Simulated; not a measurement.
Reactions of `C[Si](C)(C)P`.

Calculated with an electronic-structure code (gas phase, PBE0-D4/def2-TZVP geometries, no zero-point term in ΔE). CBS: MP2 limit from def2 TZ/QZ plus the TZ coupled-cluster correction, frozen cores. This one scheme is used for every species, atoms too. For atomizations the MP2-based limit and the directly extrapolated one differ by several kJ/mol either way, and by 10 to 25 for some Ge, Se and Sn compounds, so smaller differences from it don't rank the levels. DFT in def2-TZVPP. No spin–orbit coupling; open shells (•) take unrestricted orbitals. Spin–orbit coupling would lower the free atoms: a little for C, Si. Elements past krypton have def2 core potentials. For Se, Sn outer-core shells are correlated without core-valence functions, so the limit isn't a true one: a few kJ/mol of doubt a bond, and 10 to 20 or more in all where bonds break to atoms. Scalar relativity is left out up to krypton. Each species was taken in one conformer, which may not be the lowest.

| reaction | B2PLYP (eV) | r2SCAN-D4 (eV) | CCSD(T)/CBS(def2) (eV) |
| --- | --- | --- | --- |
| `C[Si](C)(C)P` + `NCS` → `NCSP` + `C[SiH](C)C` | -0.07 | -0.07 | -0.01 |
| `C[Si](C)(C)P` + H₂O → `C[Si](C)(O)P` + CH₄ | -1.10 | -1.06 | -1.00 |
| `C[Si](C)(C)P` + CH₃SH → `CSP` + `C[SiH](C)C` | 0.12 | 0.16 | 0.17 |
| `C[Si](C)(C)P` + `Cl[Si](Cl)(Cl)[SeH]` → `C[Si](C)(C)[Se][Si](Cl)(Cl)Cl` + PH₃ | -0.62 | -0.65 | -0.71 |
| `C[Si](C)(C)P` + `[OH][Sn]([F])([F])[F]` → `C[Si](C)(C)[O][Sn]([F])([F])[F]` + PH₃ | -1.09 | -1.02 | -1.09 |
| `C[Si](C)(C)P` + H₂ → `C[SiH](C)C` + PH₃ | -0.05 | 0.10 | 0.06 |
| `C[Si](C)(C)P` → 3 C• + 11 H• + P• + Si• | 58.82 | 59.63 | 59.49 |
| `C[Si](C)(C)P` + H–F → `C[Si](C)(F)P` + CH₄ | -1.65 | -1.62 | -1.52 |
| `C[Si](C)(C)P` + `BC#C` → `C#CBP` + `C[SiH](C)C` | -0.11 | -0.11 | -0.05 |
| `C[Si](C)(C)P` + `C[O][Sn]([CH3])([F])[SH]` → `C[O][Sn]([CH3])([F])[Si](C)(C)C` + `PS` | 0.57 | 0.58 | 0.58 |

Largest T1 diagnostic: 0.017, for `C#CBP`.

Wall-clock times of runs on species here (2 to 24 atoms): PBE0-D4/def2-TZVPP single point (22 runs), 0.05 to 16 s each on 2 to 6 threads, plus one NVIDIA H100 GPU for 4 of the runs; PBE0-D4/def2-TZVP vibrational analysis (17 runs), 0.15 s to 4.2 min each on 2 to 4 threads. They ran on various AMD EPYC, Arm Neoverse and Intel Xeon processors (where recorded). Some hosts and some GPUs were shared, so the times are rough. The program was a development build.
